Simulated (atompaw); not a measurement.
fluorine (F): PAW (atompaw) pseudisation with PBE, scalar-relativistic reference atom.

| Quantity | Value |
| --- | --- |
| Element | fluorine |
| Generator | atompaw 4.2.0.5 |
| Type | PAW |
| Functional | PBE |
| Relativity | scalar-relativistic |
| Frozen core | [He] |
| Valence charge | 7 |
| Reference configuration | 2s1 2p6 |
| Partial waves | 2s (bound): rc 1.30 bohr; 2s channel at 0.95 Ry: rc 1.30 bohr; 2p (bound): rc 1.30 bohr; 2p channel at 0.5 Ry: rc 1.30 bohr |
| Local potential | ultrasoft scheme with l = 2 at 0 Ry, radius 0.90 bohr |
| Core correction | smooth core density matched at 0.85 bohr |
| Augmentation charge | besselshape compensation charge, radius 1.05 bohr; PAW radius 1.30 bohr; waves and projectors: custom rrkj gramschmidtortho |

All-electron outer shells of the reference configuration (PBE, scalar-relativistic, ld1.x):

```
shell  level (eV)  outermost node (bohr)  outermost maximum (bohr)
   1s     -664.00                      –                      0.11
   2s      -30.38                   0.24                      0.76
   2p      -11.54                      –                      0.71
```

(1) Estimate the cutoffs (Ry, on a coarse ladder) from which the occupation-weighted sum of valence levels, in a spherical-Bessel basis at the reference potential, stays within 10 and 1 mRy of its value at 400 Ry.

(2) What does a ghost test show?

(3) Is the overlap operator S = 1 + Σ q|β⟩⟨β| positive definite (Bessel basis up to 400 Ry)?

(4) Which valence shell sets the plane-wave cutoff?

## Answers

(1) 45 Ry and 80 Ry.

(2) No extra level below or beside the all-electron valence levels (s, p, d, f tested).

(3) Yes: its lowest eigenvalue is 0.28 (s channel).

(4) 2p: its level needs 45 Ry to come within 1 mRy, against 30 Ry for 2s.

Timing: the atompaw run behind this took 1.6 s of wall time on one thread (processor not recorded).
